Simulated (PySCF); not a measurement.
**Es(75+): ionisation energy**

Es(75+) [Ar] 3d6 (5D) → Es(76+) [Ar] 3d5 (6S), as a difference of total energies. Calculation: PySCF 2.14, in an uncontracted even-tempered set (16 s from 26 bohr⁻², ratio 2.5; 13 p from 34 bohr⁻², ratio 2.5; 7 d from 34 bohr⁻², ratio 2.5; 4 f from 130 bohr⁻², ratio 2.7; 3 g from 190 bohr⁻², ratio 2.7); scalar relativity by spin-free X2C-1e. Correlated levels: outer shells: [Ne] frozen; virtual orbitals above 40 to 60 times the deepest correlated orbital energy dropped. The calculations carry no spin-orbit coupling.

| method | ionisation energy (eV) |
| --- | --- |
| UHF | 9814.7 |
| LDA | 9815.4 |
| PBE | 9818.1 |
| PBE0 | 9817.9 |
| r2SCAN | 9818.7 |
| B3LYP | 9818.5 |
| MN15 | 9809.4 |
| MP2 (outer shells) | 9816.1 |
| SCS-MP2 (outer shells) | 9816.3 |

Spin-orbit coupling is strong in these open shells (close to jj coupling). The scalar numbers leave it out and a first-order estimate fails, so it can dominate the gap to the real levels.

Breit and QED terms and the two-electron picture change are absent.

For comparison: 9720 ± 100 eV (theoretical estimate listed by NIST; NIST Atomic Spectra Database, ionization energies).
